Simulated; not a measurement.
Reactions of B2H4O2S, SMILES `OB(O)BS`.

Calculated with an electronic-structure code (gas phase, PBE0-D4/def2-TZVP geometries, no zero-point term in ΔE). CCSD(T)/CBS is the MP2 limit (def2-TZVPP, def2-QZVPP) plus CCSD(T) − MP2 in def2-TZVPP, frozen cores. This one scheme is used for every species. Functionals use def2-TZVPP. Elements past krypton have def2 core potentials. For Sb, Se, Te outer-core shells are correlated without core-valence functions, which leaves a few kJ/mol of doubt a bond. Scalar relativity is left out up to krypton. One conformer a species, not always the lowest.

| reaction | CCSD(T)/CBS(def2) (kJ/mol) |
| --- | --- |
| `OB(O)BS` + `BS` → `BSBS` + `OBO` | -71 |
| `OB(O)BS` + H₂O → `OBS` + `OBO` | -132 |
| `OB(O)BS` + `[SH][SbH2]` → `SBS` + `O[B](O)[SbH2]` | ? |
| `OB(O)BS` + `CC[SeH]` → `CC[Se]B(O)O` + `BS` | ? |
| `OB(O)BS` + H₂S → `SBS` + `OBO` | -91 |
| `OB(O)BS` + `CC(C)CN` → `CC(C)BS` + `NCB(O)O` | ? |
| `OB(O)BS` + `CC[TeH]` → `CC[Te]B(O)O` + `BS` | -57 |
| `OB(O)BS` + H₂ → `OBBS` + H₂O | 121 |
| `OB(O)BS` + `[OH][AlH][Cl]` → `SB[O][AlH][Cl]` + `OBO` | -137 |
| `OB(O)BS` + `C[SiH2]O` → `C[SiH2]OB(O)O` + `BS` | -146 |

Problem. Fill in the missing values. (Estimate.)

Solution. The calculation gave: `OB(O)BS` + `[SH][SbH2]` → `SBS` + `O[B](O)[SbH2]`: -33.1 kJ/mol; `OB(O)BS` + `CC[SeH]` → `CC[Se]B(O)O` + `BS`: -72.3 kJ/mol; `OB(O)BS` + `CC(C)CN` → `CC(C)BS` + `NCB(O)O`: -51.3 kJ/mol.

Largest T1 diagnostic: 0.016, for `OBBS`.

Wall-clock times of runs on species here (2 to 16 atoms): PBE0-D4/def2-TZVPP single point (23 runs), 0.05 to 8.5 s each on 2 to 4 threads, plus one NVIDIA H100 GPU for 3 of the runs; PBE0-D4/def2-TZVP vibrational analysis (18 runs), 0.15 s to 4.1 min each on 2 to 4 threads. They ran on various AMD EPYC, Arm Neoverse and Intel Xeon processors (where recorded). Some hosts and some GPUs were shared, and the program was a development build.
